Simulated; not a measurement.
Reactions of C3H11BSi, SMILES `CB(C)C[SiH3]`.

Isolated molecules relaxed with PBE0-D4/def2-TZVP; ΔE leaves out vibrations. CCSD(T)/CBS adds triple-zeta CCSD(T) − MP2 to the extrapolated MP2 energy (def2 sets, frozen cores). This one scheme is used for every species. Functionals use def2-TZVPP. B3LYP here is the variant with VWN-RPA as its local correlation; programs differ in this. For Se outer-core shells are correlated without core-valence functions, which leaves a few kJ/mol of doubt a bond. Scalar relativity is left out up to krypton. One conformer a species, not always the lowest. Close contacts that the SMILES don't draw, and that count in the energies: S···B 2.35 Å in `CB(C)CS`.

| reaction | CCSD/CBS(def2) (kcal/mol) | ωB97M-V (kcal/mol) | B3LYP-D4 (kcal/mol) | r2SCAN-D4 (kcal/mol) |
| --- | --- | --- | --- | --- |
| `CB(C)C[SiH3]` + `[CH2]1[NH][AlH]1` → `[SiH3][N]1[CH2][AlH]1` + `CB(C)C` | -14.1 | -13.4 | -14.3 | -13.4 |
| `CB(C)C[SiH3]` + `OB1N[SiH2]1` → `[SiH3]OB1N[SiH2]1` + `CB(C)C` | -20.8 | -19.4 | -20.6 | -19.5 |
| `CB(C)C[SiH3]` + `C#CO` → `C#CO[SiH3]` + `CB(C)C` | -19.1 | -17.7 | -18.9 | -17.7 |
| `CB(C)C[SiH3]` + `NC1C=C1` → `CB(N)C[SiH3]` + `CC1C=C1` | -34.2 | -34.0 | -34.0 | -33.2 |
| `CB(C)C[SiH3]` → `B[Si](C)(C)C` | 15.5 | 17.0 | 16.4 | 17.0 |
| `CB(C)C[SiH3]` + H₂S → `CB(C)S` + `C[SiH3]` | -17.2 | -17.2 | -17.8 | -18.5 |
| `CB(C)C[SiH3]` + BH₃ → `BC[SiH3]` + `CBC` | -0.9 | -1.3 | -1.2 | -2.0 |
| `CB(C)C[SiH3]` + `[SiH3][AlH][S][SiH3]` → `CB(C)[SiH3]` + `[SiH3][CH2][AlH][S][SiH3]` | 8.1 | 7.7 | 7.9 | 8.4 |
| `CB(C)C[SiH3]` + H₂Se → `CB(C)[SeH]` + `C[SiH3]` | -16.4 | -15.1 | -15.8 | -16.5 |
| `CB(C)C[SiH3]` + H₂S → `CB(C)CS` + SiH₄ | 14.4 | 13.6 | 13.2 | 13.1 |

Q: Give the CCSD(T)/CBS values in the same order. (An estimate is asked.)

A: Computed: -13.6, -20.0, -18.3, -34.2, 15.6, -17.4, -0.7, 8.1, -16.6, 13.4 kcal/mol.

Largest T1 diagnostic: 0.015, for `[CH2]1[NH][AlH]1`.

Wall times of runs on species here (3 to 16 atoms): PBE0-D4/def2-TZVPP single point (25 runs), 0.25 to 7.5 s each; B3LYP-D4/def2-TZVPP single point (25 runs), 0.25 to 12 s each; B97M-V/def2-TZVPP single point (23 runs), 0.55 to 18 s each; wB97M-V/def2-TZVPP single point (25 runs), 0.7 to 24 s each; CCSD(T)/def2-TZVPP single point (25 runs), 0.3 s to 22 min each; PBE0-D4/def2-TZVP vibrational analysis (23 runs), 2.9 s to 5.4 min each. They ran on 2 to 4 threads of various AMD EPYC, Arm Neoverse and Intel Xeon processors (where recorded). Some hosts were shared, and the program was a development build.
